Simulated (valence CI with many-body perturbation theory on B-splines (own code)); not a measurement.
Energy levels of At⁷⁸⁺

Calculated by valence CI with perturbative core correlation (CI+MBPT): five valence electrons over a frozen Dirac-Fock core [He], radial functions for each j: 11 s, 11 p, 10 d, 8 f, 5 g, 2 h, with the one-electron correlation potential Σ1 (screened to all orders), the two-electron term Σ2, the three-electron term Σ3, Breit, model QED; selected single and double excitations, second order for the rest, scaled by the run's own slope (own B-spline code, finite nucleus).

The last digits are not significant, and no measured levels were compared; by estimate large intervals hold to a few tenths of a per cent, small ones and those within an open d or f shell to about a per cent. Among the levels kept, up to 7900 cm⁻¹ of a level comes from second order outside the variational space, and about a tenth of that is noise between levels of different J, which matters for small intervals.

Levels 46 to 90 of 205, with energies above the lowest level, (2s^2 2p1/2^2 2p3/2) J=3/2. "Leading %" is the weight of the configuration and term that name the level; weights of strongly mixed levels are sums over their largest components and can fall short, so below about 35 % the name and the second component can differ from the true leading terms, or belong to a minority configuration. In the jj column 3d3/2^4 stands for four electrons in 3d with j = 3/2. Lifetimes count E1, E2, E3, M1 and M2 decay at the calculated energies, and are blank where another channel may lead or the interval is too uncertain; long ones can be off by a factor of two.

| No. | Configuration | Term | J | E (eV) | Leading % | Lifetime | g | Leading jj |
| --- | --- | --- | --- | --- | --- | --- | --- | --- |
| 46 | 2s2 2p2 3d | 4D | 1/2 | 15357 | 78 | 1.89 fs | 0.262 | 2s^2 2p1/2 2p3/2 3d3/2 (100 %) |
| 47 | 2s2 2p2 3d | 2G | 7/2 | 15366 | 57 | 10.7 fs | 0.982 | 2s^2 2p1/2 2p3/2 3d3/2 (100 %) |
| 48 | 2s2 2p2 3d | 2D | 5/2 | 15383 | 38 | 287 as | 1.103 | 2s^2 2p1/2 2p3/2 3d3/2 (99 %) |
| 49 | 2s2 2p2 3d | 2D | 3/2 | 15389 | 47 | 281 as | 1.087 | 2s^2 2p1/2 2p3/2 3d3/2 (100 %) |
| 50 | 2s2 2p2 3d | 2P | 1/2 | 15401 | 40 | 267 as | 1.543 | 2s^2 2p1/2 2p3/2 3d3/2 (100 %) |
| 51 | 2s2 2p2 3d | 4D | 7/2 | 15534 | 46 | 21.5 fs | 1.290 | 2s^2 2p1/2 2p3/2 3d5/2 (97 %) |
| 52 | 2s2 2p2 3d | 2G | 9/2 | 15555 | 66 | 2.02 ps | 1.153 | 2s^2 2p1/2 2p3/2 3d5/2 (100 %) |
| 53 | 2s2 2p2 3d | 2P | 3/2 | 15556 | 42 | 511 as | 1.309 | 2s^2 2p1/2 2p3/2 3d5/2 (98 %) |
| 54 | 2s2 2p2 3d | 2F | 5/2 | 15559 | 44 | 404 as | 1.118 | 2s^2 2p1/2 2p3/2 3d5/2 (100 %) |
| 55 | 2s2 2p2 3d | 2D | 5/2 | 15576 | 55 | 266 as | 1.253 | 2s^2 2p1/2 2p3/2 3d5/2 (98 %) |
| 56 | 2s2 2p2 3d | 2F | 7/2 | 15584 | 70 | 240 as | 1.122 | 2s^2 2p1/2 2p3/2 3d5/2 (97 %) |
| 57 | 2s2 2p2 3d | 2D | 3/2 | 15595 | 57 | 356 as | 0.957 | 2s^2 2p1/2 2p3/2 3d5/2 (98 %) |
| 58 | 2s2 2p2 3d | 2P | 1/2 | 15600 | 55 | 341 as | 1.245 | 2s^2 2p1/2 2p3/2 3d5/2 (99 %) |
| 59 | 2s 2p3 3p | 4D | 7/2 | 15617 | 48 | 12.3 fs | 1.394 | 2s 2p1/2^2 2p3/2 3p3/2 (95 %) |
| 60 | 2s 2p3 3p | 2P | 3/2 | 15629 | 32 | 1.73 fs | 1.465 | 2s 2p1/2^2 2p3/2 3p3/2 (97 %) |
| 61 | 2s 2p3 3p | 4P | 5/2 | 15650 | 37 | 1.89 fs | 1.384 | 2s 2p1/2^2 2p3/2 3p3/2 (98 %) |
| 62 | 2s 2p3 3p | 2P | 1/2 | 15655 | 41 | 1.19 fs | 1.356 | 2s 2p1/2^2 2p3/2 3p3/2 (100 %) |
| 63 | 2s 2p3 3p | 2D | 5/2 | 15731 | 34 | 2.23 fs | 1.251 | 2s 2p1/2^2 2p3/2 3p3/2 (99 %) |
| 64 | 2s 2p3 3d | 4D° | 5/2 | 15735 | 30 | 3.38 fs | 1.214 | 2s 2p1/2^2 2p3/2 3d3/2 (100 %) |
| 65 | 2s 2p3 3d | 4D° | 3/2 | 15742 | 30 | 1.64 fs | 1.309 | 2s 2p1/2^2 2p3/2 3d3/2 (100 %) |
| 66 | 2s 2p3 3d | 2F° | 7/2 | 15745 | 27 | 10.9 fs | 1.188 | 2s 2p1/2^2 2p3/2 3d3/2 (99 %) |
| 67 | 2s 2p3 3d | 4P° | 1/2 | 15749 | 47 | 3.56 fs | 2.152 | 2s 2p1/2^2 2p3/2 3d3/2 (100 %) |
| 68 | 2s 2p3 3p | 2P | 3/2 | 15753 | 38 | 2.55 fs | 1.217 | 2s 2p1/2^2 2p3/2 3p3/2 (99 %) |
| 69 | 2s 2p3 3p | 4P | 1/2 | 15759 | 37 | 11.2 fs | 1.725 | 2s 2p1/2^2 2p3/2 3p3/2 (99 %) |
| 70 | 2s 2p3 3d | 2D° | 3/2 | 15844 | 39 | 2.56 fs | 0.894 | 2s 2p1/2^2 2p3/2 3d3/2 (98 %) |
| 71 | 2s 2p3 3d | 2F° | 5/2 | 15848 | 38 | 4.90 fs | 0.914 | 2s 2p1/2^2 2p3/2 3d3/2 (100 %) |
| 72 | 2s 2p3 3d | 4D° | 1/2 | 15860 | 45 | 1.72 fs | 0.596 | 2s 2p1/2^2 2p3/2 3d3/2 (99 %) |
| 73 | 2s 2p3 3d | 4F° | 9/2 | 15920 | 52 | 2.12 ps | 1.308 | 2s 2p1/2^2 2p3/2 3d5/2 (100 %) |
| 74 | 2s 2p3 3d | 4D° | 5/2 | 15949 | 29 | 435 as | 1.308 | 2s 2p1/2^2 2p3/2 3d5/2 (100 %) |
| 75 | 2s 2p3 3d | 4D° | 7/2 | 15955 | 41 | 280 as | 1.279 | 2s 2p1/2^2 2p3/2 3d5/2 (99 %) |
| 76 | 2s 2p3 3d | 2D° | 3/2 | 15967 | 33 | 426 as | 1.169 | 2s 2p1/2^2 2p3/2 3d5/2 (98 %) |
| 77 | 2s 2p3 3d | 2P° | 1/2 | 15988 | 52 | 359 as | 0.769 | 2s 2p1/2^2 2p3/2 3d5/2 (99 %) |
| 78 | 2s 2p3 3d | 2F° | 7/2 | 16042 | 36 | 1.25 fs | 1.165 | 2s 2p1/2^2 2p3/2 3d5/2 (100 %) |
| 79 | 2s 2p3 3d | 2D° | 5/2 | 16061 | 40 | 263 as | 1.137 | 2s 2p1/2^2 2p3/2 3d5/2 (100 %) |
| 80 | 2s 2p3 3d | 2P° | 3/2 | 16064 | 33 | 385 as | 1.256 | 2s 2p1/2^2 2p3/2 3d5/2 (100 %) |
| 81 | 2s2 2p2 4s | 4P | 1/2 | 16513 | 45 | 3.23 fs | 1.989 | 2s^2 2p1/2^2 4s (100 %) |
| 82 | 2s2 2p2 4p | 2P° | 1/2 | 16567 | 47 | 5.16 fs | 0.650 | 2s^2 2p1/2^2 4p1/2 (100 %) |
| 83 | 2s2 2p2 4p | 2P° | 3/2 | 16900 | 36 | 9.84 fs | 1.323 | 2s^2 2p1/2^2 4p3/2 (100 %) |
| 84 | 2s2 2p2 4d | 2D | 3/2 | 16942 | 44 | 2.52 fs | 0.787 | 2s^2 2p1/2^2 4d3/2 (100 %) |
| 85 | 2s2 2p2 4d | 2D | 5/2 | 17030 | 37 | 852 as | 1.190 | 2s^2 2p1/2^2 4d5/2 (100 %) |
| 86 | 2s2 2p2 4f | 2F° | 5/2 | 17050 | 42 | 1.72 fs | 0.846 | 2s^2 2p1/2^2 4f5/2 (100 %) |
| 87 | 2s2 2p2 3s | 4P | 5/2 | 17060 | 65 | 5.12 fs | 1.419 | 2s^2 2p3/2^2 3s (99 %) |
| 88 | 2s2 2p2 3s | 2P | 3/2 | 17073 | 55 | 1.65 fs | 1.143 | 2s^2 2p3/2^2 3s (99 %) |
| 89 | 2s2 2p2 4f | 2F° | 7/2 | 17089 | 38 | 1.77 fs | 1.133 | 2s^2 2p1/2^2 4f7/2 (100 %) |
| 90 | 2s2 2p2 3s | 2S | 1/2 | 17142 | 67 | 2.79 fs | 1.972 | 2s^2 2p3/2^2 3s (99 %) |

Timing: the run behind this took 1.9 min on one thread of Arm Neoverse V2. The host was shared, so the time is rough.
